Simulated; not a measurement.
A structure relaxed at PBE0-D4/def2-TZVP, charge 0, multiplicity 1:

Cartesian coordinates in Å:
```
C 0.260 0.387 -1.181
O 0.216 -1.033 -0.991
Ge -0.163 -1.291 0.771
Si -0.134 1.070 0.568
H 1.249 0.690 -1.546
H -0.475 0.691 -1.936
H 0.977 -2.077 1.449
H -1.471 -2.095 0.918
H -1.411 1.819 0.710
H 0.951 1.839 1.237
```

Q: Give its formula and SMILES.

A: CH6GeOSi, `C1[O][GeH2][SiH2]1`.

Q: Point group (tolerance 0.08 Å, 0.16 Å for H)?

A: Cs.

Q: Summarise the bond lengths by kind.

A: 1 × C–O 1.434 Å; 1 × C–Si 1.919 Å; 2 × C–H 1.096 Å; 1 × Ge–O 1.821 Å; 1 × Ge–Si 2.370 Å; 2 × Ge–H 1.542 Å; 2 × H–Si 1.488 Å.

Results of the Gaussian-basis code of the program.

Wall times of runs on this molecule (10 atoms): PBE0-D4/def2-TZVP relaxation, 12 s; PBE0-D4/def2-TZVP vibrational analysis, 73 s. They ran on 4 threads of Intel Xeon 6975P-C. The hosts were shared, and the program was a development build.
